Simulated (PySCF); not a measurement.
## Partial charges of `CC(C)[n+]1nn(C)cc1F`

Species: C6H11FN3 (charge +1).
Structure used (GFN2-xTB), in Å, numbered top down from 1:
```xyz
21
C6H11FN3 angstrom
C     -2.079    1.178   -0.169
C     -1.606   -0.216    0.216
C     -1.909   -1.248   -0.866
N     -0.162   -0.181    0.436
N      0.659    0.355   -0.419
N      1.859    0.224    0.049
C      2.988    0.737   -0.671
C      1.862   -0.411    1.240
C      0.533   -0.675    1.485
F     -0.055   -1.267    2.485
H     -1.827    1.906    0.598
H     -1.634    1.485   -1.111
H     -3.159    1.168   -0.282
H     -2.051   -0.525    1.167
H     -1.568   -2.239   -0.575
H     -1.436   -0.966   -1.803
H     -2.983   -1.293   -1.021
H      3.724   -0.051   -0.835
H      3.459    1.544   -0.109
H      2.636    1.119   -1.628
H      2.740   -0.627    1.814
```

Density: PBE0/pcSseg-1 (PySCF); schemes: Mulliken, IAO, Hirshfeld and ESP-fitted. Geometry: GFN2-xTB, one conformer, isolated ion.

Q: Tabulate the Mulliken, IAO, Hirshfeld and ESP-fitted charges.

A: In e:

```csv
atom,environment,Mulliken,IAO,Hirshfeld,ESP-fitted
C1,methyl carbon,-0.200,-0.429,-0.109,-0.470
C2,sp3 carbon bound to nitrogen,-0.164,-0.009,+0.047,+0.211
C3,methyl carbon,-0.189,-0.428,-0.108,-0.416
N4,three-coordinate ring nitrogen,-0.405,+0.073,+0.087,+0.117
N5,ring nitrogen,+0.083,-0.076,+0.019,-0.310
N6,ring nitrogen,-0.391,+0.122,+0.104,+0.462
C7,N-methyl carbon,-0.034,-0.327,-0.023,-0.352
C8,aromatic CH next to a ring nitrogen,+0.194,-0.128,+0.014,-0.406
C9,aromatic C–F carbon,+0.543,+0.378,+0.167,+0.399
F10,aryl fluorine,-0.185,-0.184,+0.001,-0.097
H11,methyl hydrogen,+0.141,+0.161,+0.054,+0.146
H12,methyl hydrogen,+0.146,+0.165,+0.052,+0.158
H13,methyl hydrogen,+0.160,+0.178,+0.072,+0.183
H14,methine hydrogen,+0.161,+0.178,+0.066,+0.090
H15,methyl hydrogen,+0.139,+0.160,+0.054,+0.126
H16,methyl hydrogen,+0.140,+0.162,+0.053,+0.153
H17,methyl hydrogen,+0.160,+0.178,+0.072,+0.167
H18,methyl hydrogen,+0.175,+0.196,+0.088,+0.178
H19,methyl hydrogen,+0.178,+0.197,+0.087,+0.179
H20,methyl hydrogen,+0.177,+0.209,+0.089,+0.189
H21,aromatic hydrogen,+0.171,+0.227,+0.112,+0.292
```

Mean size of the charges over all atoms: ESP-fitted 0.243 e, IAO 0.198 e, Mulliken 0.197 e, Hirshfeld 0.071 e. Each set sums to the total charge, 1, to within 0.001 e. The Hirshfeld scheme divides the density at each point in proportion to the densities of the neutral, spherically averaged free atoms.

Lowest charge. The schemes don't all agree: Mulliken N4 (-0.405); IAO C1 (-0.429); Hirshfeld C1 (-0.109); ESP-fitted C1 (-0.470).

Highest charge. The schemes don't all agree: Mulliken C9 (+0.543); IAO C9 (+0.378); Hirshfeld C9 (+0.167); ESP-fitted N6 (+0.462).

Q: How many electrons does the IAO scheme count on C9?

A: Z − q = 6 − (+0.378) = 5.622.

Q: How closely do the schemes follow one another over all atoms?

A: Correlation coefficient and root-mean-square difference: IAO with Hirshfeld 0.94, 0.161 e; IAO with ESP-fitted 0.89, 0.124 e; Hirshfeld with ESP-fitted 0.89, 0.213 e; Mulliken with IAO 0.57, 0.204 e; Mulliken with Hirshfeld 0.45, 0.200 e; Mulliken with ESP-fitted 0.24, 0.303 e.

Time and hardware: the PBE0/pcSseg-1 NMR shielding run behind this (21 atoms in its input) needed 45 s of wall time on one thread of Arm Neoverse V1, with a peak memory of 1.1 GiB. The host was shared, so the time is rough.
